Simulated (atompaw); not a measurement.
Building the PAW (atompaw) potential for germanium (PBE, scalar-relativistic).

atompaw 4.2.0.5 was run on this input:

```
Ge 32
GGA-PBE scalarrelativistic loggrid 1500 logderivrange -3 5 201
4 4 3 0 0 0
4 1 2
0 0 0
c
c
c
v
c
c
v
c
2
2.20 1.70 1.50 1.90
y
-0.4
n
y
0.25
n
y
0.15
y
1.75
n
custom polynom vanderbiltortho besselshape
bessel
2.05
2.20
1.95
1.95
2.20
2.20
PWSCFOUT
UPFDX 0.0125d0 UPFXMIN -7.d0 UPFZMESH 32.d0
END
```

Command:

```bash
atompaw < Ge.input > Ge.log
```

The program printed (summary file):

```
Completed calculations for Ge (AE)

 Exchange-correlation type: GGA, Perdew-Burke-Ernzerhof

 Radial integration grid is logarithmic
 r0 =   2.6318935E-04 h =   8.4220592E-03   n =      1500 rmax =   8.0000000E+01

 Scalar relativistic calculation

 AEatom converged in  45 iterations
   nz     =  32.00
   delta  =       7.277301957994E-17

 All Electron Orbital energies:
  n  l      occupancy      energy
  1  0      2.0000000E+00 -8.0563144E+02
  2  0      2.0000000E+00 -1.0082498E+02
  3  0      2.0000000E+00 -1.2383854E+01
  4  0      2.0000000E+00 -8.6224754E-01
  2  1      6.0000000E+00 -8.8103621E+01
  3  1      6.0000000E+00 -8.4979466E+00
  4  1      2.0000000E+00 -2.8630833E-01
  3  2      1.0000000E+01 -2.1543072E+00

 Total energy
   Total                    :    -4197.66637632371203

 ---
 Completed calculations for Ge (SC)

 Exchange-correlation type: GGA, Perdew-Burke-Ernzerhof

 Radial integration grid is logarithmic
 r0 =   2.6318935E-04 h =   8.4220592E-03   n =      1500 rmax =   8.0000000E+01

 Scalar relativistic calculation

 SCatom converged in   1 iterations
   nz     =  32.00
   delta  =       4.478905227436E-17

 Valence Electron Orbital energies:
  n  l      occupancy      energy
   4  0      2.0000000E+00 -8.6224754E-01
   4  1      2.0000000E+00 -2.8630833E-01

 Total energy
   Total                    :    -4197.66637632421771
   Valence                  :     -163.78359029825984

 PAW parameters:
       lmax =            2
         rc =    2.2124793265498206
        irc =         1074
   rc_shape =    1.7040272649329051
    rc_vloc =    1.5017674921216764
    rc_core =    1.9012227197117848
   Vloc: truncated form - Vps(r)=A.sin(qr)/r for r<rc
   Projector type: polynomial pseudization + Vanderbilt ortho.
   Bessel compensation charge shape zeroed at   1.7040E+00

 Number of basis functions     6
 No.   n  nodes  l      Energy         Cp coeff         Occ
  1    4    3    0   -0.8622475E+00 -0.1406490E+03  0.2000000E+01
  2  999    4    0   -0.4000000E+00 -0.2570761E+02  0.0000000E+00
  3    4    2    1   -0.2863083E+00  0.6996249E+04  0.2000000E+01
  4  999    3    1    0.2500000E+00  0.1455406E+04  0.0000000E+00
  5  999    1    2    0.1500000E+00  0.1815906E+03  0.0000000E+00
  6  999    2    2    0.1750000E+01  0.7627615E+02  0.0000000E+00

 Eigenvalues of overlap operator (in the basis of projectors):
    1        8.60415553E-02
    2        1.10137676E+00
    3        1.65041073E+00
    4        1.00815110E+02
    5        2.66936876E+03
    6        6.82051651E+03

 Orbital leakage outside PAW augmentation regions
   orb  is_core?  %out_of_sphere
   1 0    T           0.00
   2 0    T           0.00
   3 0    T           0.00
   4 0    F          39.23
   2 1    T          -0.00
   3 1    T           0.01
   4 1    F          66.99
   3 2    T           0.61

 Summary of PAW energies
   Total valence energy     :   -163.78359380365788
   Smooth energy            :     12.50365598016012
   One center               :   -176.28724978381800
   Smooth kinetic           :      2.53108490615945
   Vloc energy              :      0.64831339291496
   Smooth exch-corr         :     -3.66437512155399
   One-center xc            :   -155.32934682067417
```

Note: ghost state, extra bound levels that the all-electron valence spectrum of the same l lacks: d at -2.42 eV. A true bound ghost makes a file unfit for plane-wave use.

The run took about 7.9 s on one core of a shared server CPU.
